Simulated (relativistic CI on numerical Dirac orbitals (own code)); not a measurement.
## Cf XVII: q coefficients and field-shift factors

Computed by Dirac-Coulomb-Breit CI, orbitals from a KLI potential per configuration, derivatives by finite differences, unscaled Slater integrals, QED left out (own radial code, finite nucleus).

Configurations in the expansion (outside the closed core [Xe] 4f14 5d10): 5f2 6s2, 5f 6s2 6p, 5f2 6s 6p, 5f4, 5f3 6s, 5f 6s 6p2, 6s2 6p2, 6s 6p3, 5f2 6p2, 5f 6p3. Double excitations out of closed p, d and f shells are left out; levels of such configurations are missing from the list, as are those of other unlisted configurations, and high levels can miss mixing partners.

With x = (α/α₀)² − 1 an excitation energy changes as ω = ω₀ + qx; K = 2q/ω₀ is the relative enhancement. Terms are leading LS components, so labels can repeat. The field-shift factor is F = δν/δ⟨r²⟩ for the transition from the lowest level.

Lowest level 5f 6s2 6p 3G_3.

```
          Level  ω₀ (cm⁻¹)  q (cm⁻¹)      K  F (GHz/fm²)
 5f 6s2 6p 3F_2     4558.0    126100   55.3        -97.7
   6s2 6p2 3P_0     6388.3   -367600   -115          286
   5f2 6s2 3H_4     6673.2    412000    123         -325
 5f 6s2 6p 3G_4    20877.8    216100   20.7         -150
 5f 6s2 6p 3D_3    22289.9    104800   9.41          -59
   5f2 6s2 3F_2    23702.9    319600     27         -250
   5f2 6s2 3H_5    25026.1    448100   35.8         -334
   5f2 6s2 3F_3    34621.2    358300   20.7         -266
   5f2 6s2 3H_6    39091.8    456500   23.4         -329
   5f2 6s2 3F_4    39744.9    280800   14.1         -201
   5f2 6s2 1D_2    49799.9    441400   17.7         -329
   5f2 6s2 3F_4    51792.2    453800   17.5         -319
   5f2 6s2 3P_0    52197.7    377200   14.5         -292
   5f2 6s2 3P_1    57454.0    445800   15.5         -331
   5f2 6s2 1I_6    60737.5    453600   14.9         -328
   5f2 6s2 3P_2    71988.1    458900   12.7         -323
   5f2 6s2 1S_0   111245.2    442500   7.96         -315
5f2 6s 6p 5I°_4   203703.6    502200   4.93        -1870
 5f 6s2 6p 3F_3   209974.8    322500   3.07         -260
5f2 6s 6p 5G°_2   212633.1    446800    4.2        -1830
   6s2 6p2 3P_1   213069.0   -112600  -1.06         87.2
 5f 6s2 6p 3F_2   213816.1    156400   1.46         -128
5f2 6s 6p 5I°_5   220146.2    549800      5        -1890
```

At this charge transitions that keep the count of f electrons are usually good to a few per cent. Terms inside the open d or f shell come out 10 to 20 % too wide with unscaled integrals. Levels that differ in their count of f electrons can be misplaced by several ten thousand cm⁻¹, since the correlation energy of f electrons is missing or only estimated; rates across such gaps can be off by orders of magnitude.
